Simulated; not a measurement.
Consider the substitution at a C–Si bond: `C#C[SiH](OC)OC` + `OCF` → `C#COCF` + `CO[SiH2]OC`.

Program: an electronic-structure code. Geometries: PBE0-D4/def2-TZVP. ΔE: electronic, gas phase. CCSD(T)/CBS is the MP2 limit (def2-TZVPP, def2-QZVPP) plus CCSD(T) − MP2 in def2-TZVPP, frozen cores. Functionals use def2-TZVPP. One conformer a species, not always the lowest.

```tsv
species	PBE energy (Eh)
`C#C[SiH](OC)OC`	-596.79886
`OCF`	-214.83979
`C#COCF`	-290.88235
`CO[SiH2]OC`	-520.70497
```

Q: Work out ΔE.

A: ΔE = (-290.88235) + (-520.70497) − (-596.79886) − (-214.83979) = 0.05133 Eh = +32.2 kcal/mol. CCSD(T)/CBS gives +38.0 kcal/mol.

Largest T1 diagnostic among the species: 0.013.

The D4 term adds +1.2 kcal/mol with B3LYP and +0.7 kcal/mol with PBE0; it sums over pairs of atoms, weighted by their polarisabilities, and B3LYP, whose exchange is more repulsive, gets the larger term. In def2-TZVPP, CCSD(T) changes the Hartree–Fock value by +2.4 kcal/mol (the triples alone add +0.2 kcal/mol) and MP2 changes it by +3.7 kcal/mol. From PBE to PBE0 (25 % exact exchange), in def2-TZVPP and without D4, ΔE moves by +1.0 kcal/mol.

B3LYP here is the variant with VWN-RPA as its local correlation; programs differ in this.

Wall-clock times of runs on species here: PBE0-D4/def2-TZVP vibrational analysis (3 runs), 24 s to 3.4 min each. They ran on 2 to 4 threads of Arm Neoverse V2 or Intel Xeon Platinum 8259CL (where recorded). Some shared hosts; development build.
